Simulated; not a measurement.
Several starts with the same atoms were relaxed. Hexafluorodisiloxane, drawn as F[Si](F)(F)O[Si](F)(F)F. Multiplicity 1 throughout.

Each start was first relaxed at a cheaper level, as named. Atoms are numbered as in the pre-relaxed start A, which is two pieces, SiF4 and O=SiF2, that join into the drawn molecule during the PBE0 relaxation:

```xyz
9

F      0.0063     2.3632    -2.1660
Si    -0.1886     1.4361    -0.9172
F      0.4446     2.1318     0.3296
F     -1.7126     1.1429    -0.7414
O     -0.6207    -0.5176     1.7315
Si     0.1520    -1.6853     1.2168
F     -0.3280    -2.9187     0.3652
F      0.5705     0.0879    -1.2009
F      1.6764    -2.0404     1.3821
```
Charge 0, spin multiplicity 1.

Method: PBE0/def2-SVP, restricted.

```
                                                                     start  first stationary point                                             final structure  point group  ΔE (kcal/mol)
-  -----------------------------------------------------------------------  ----------------------  ----------------------------------------------------------  -----------  -------------
A              positions of O5 and F8 exchanged; pre-relaxed with GFN2-xTB       very flat minimum  same bonds; against C: another conformation or arrangement          D3h            0.1
B  every atom displaced at random, sigma 0.10 A; pre-relaxed with GFN2-xTB       very flat minimum  same bonds; against C: another conformation or arrangement           C2            0.0
C                bond Si6-F9 stretched by 1.4 A; pre-relaxed with GFN2-xTB       very flat minimum                                                  same bonds           C2            0.0
```

ΔE is the electronic energy of the final structure above the lowest one found. Each very flat minimum has one tiny imaginary wavenumber (8.3i cm⁻¹ at most, in A), too small to tell a minimum from a saddle. "Same bonds" means the bonds of the drawing. Bonds are judged by distance (1.2 times the sum of covalent radii, 1.32 for bridging hydrogen, 1.5 where pieces are held stiffly; atoms across a flat four-ring of two O, N, S or halogen bridges, and doubly bridged s-block atoms, are not joined). An optimiser finds the nearest stationary point, so a lower structure may exist.
